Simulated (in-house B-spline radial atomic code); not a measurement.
The outermost shell (largest non-relativistic mean radius) with and without relativity; Dirac values are averaged over j. Computed with a radial B-spline atomic code at the basis-set limit: non-relativistic Hartree-Fock and Dirac-Hartree-Fock, averages of the configuration (point nuclei without relativity, finite nuclei with it).

```csv
ion,configuration,outermost shell,radius non-relativistic (bohr),radius Dirac (bohr),radius change (%),level non-relativistic (eV),level Dirac (eV),spin-orbit splitting (eV)
O5+,[He] 2s1,2s,0.89424,0.89334,-0.10092,-137.883,-138.01,-
Kr5+,[Ar] 3d10 4s2 4p1,4p,1.5668,1.5584,-0.53205,-76.795,-77.07,1.0226
Xe5+,[Kr] 4d10 5s2 5p1,5p,1.9224,1.8988,-1.228,-64.072,-64.649,1.952
Ba5+,[Kr] 4d10 5s2 5p3,5p,1.7648,1.742,-1.2924,-71.340,-72.024,2.6739
Ta5+,[Xe] 4f14,5p,1.2955,1.2507,-3.4516,-100.136,-103.61,9.8461
Fr5+,[Xe] 4f14 5d10 6s2 6p2,6p,2.0351,1.9606,-3.6604,-61.873,-63.783,6.4688
Pu5+,[Rn] 5f3,6p,1.6906,1.6103,-4.7467,-78.212,-82.084,13.197
Lr5+,[Rn] 5f12,6p,1.5016,1.3917,-7.3206,-88.244,-96.47,23.31
```

Cost: 16 timed runs behind this took 0.03 to 1.9 s of wall time each (median 0.21 s), on one thread (processor not recorded).
